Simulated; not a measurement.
Starting geometry of a relaxation: [GaH3(OH)]−, start shape: seesaw, trans H/H.

```xyz
6

Ga     0.0951    -0.6258     0.1465
H      0.0951    -0.6258     1.7440
H      0.0951    -0.6258    -1.4510
H      1.6926    -0.6258     0.1465
O     -0.8864     1.0741     0.1465
H     -1.0914     1.4292    -0.7326
```
Charge -1, spin multiplicity 1.

Problem. What does the optimisation end at, by PBE/def2-TZVPD, restricted?

Solution. After 32 energy evaluations the energy has fallen by 142.5 kJ/mol and the intended bonds are there, in a shape that is tetrahedral. The end point (C1): minimum.

Final distances Ga1–H2 1.622 Å, Ga1–H3 1.637 Å, Ga1–H4 1.636 Å, Ga1–O5 1.926 Å; angles at Ga1 105, 108, 109, 110, 112, 113°.

Bonds are judged by distance (1.2 times the sum of covalent radii, 1.32 for bridging hydrogen, 1.5 where pieces are held stiffly; atoms across a flat four-ring of two O, N, S or halogen bridges, and doubly bridged s-block atoms, are not joined).
